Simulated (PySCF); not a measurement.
Computed with B3LYP-D3(BJ)/def2-TZVP // PBE-D3(BJ)/def2-SVP (PySCF). All species are isolated molecules in the gas phase. One relaxed conformer stands for a flexible species; it need not be the lowest. B3LYP has the VWN-RPA correlation part, as in Gaussian. 

Reference species: [Co(formamidinato)2] (doublet; the order of the spin states depends on the level) (neutral, multiplicity 2).

The highest occupied spin orbital is -5.27 eV and the charge on the central atom (meta-Löwdin) comes out as 0.81 e.

Changed species: [Mn(formamidinato)2] (excited doublet) (M = Mn, multiplicity 2; the reference has M = Co, multiplicity 2).

What does the change do to the highest occupied spin orbital and charge on the central atom (meta-Löwdin)?

the highest occupied spin orbital rises by 0.40 eV, to -4.87 eV; the charge on the central atom (meta-Löwdin) increases by 0.03 e, to 0.84 e.
